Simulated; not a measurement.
Molecule: H$_{4}$S$_{2}$, charge 1, multiplicity 2. It need not be the lowest isomer of its formula. SMILES: S.[SH2+]
Structure (B3LYP-D3(BJ)/def2-TZVP minimum search):
```xyz
6

S     -0.0036    -0.1427    -1.4247
H      0.9804     0.7780    -1.5092
H     -0.9766     0.7900    -1.5056
S      0.0050     0.1427     1.4247
H      0.9657    -0.8026     1.5058
H     -0.9910    -0.7651     1.5090
```
Charge +1, spin multiplicity 2.

Parts of the frozen-core correlation energy in cc-pV(T+d)Z (hartree). Frozen orbitals: 10; correlated occupied orbitals by spin: 8 and 7; virtual: 116 and 117. Open shells are spin-unrestricted. No spin-orbit coupling. Non-relativistic.

```tsv
term	value
reference (HF)	-797.12377
MP2 opposite-spin	?
MP2 same-spin	?
CCSD correlation	-0.40790
(T)	?
T1 diagnostic	0.013
largest doubles amplitude	0.046
<S^2> of the reference	0.782
```

### Question
Complete the blanks.

### Answer

- MP2 opposite-spin, value: -0.28490
- MP2 same-spin, value: -0.07534
- (T), value: -0.01675
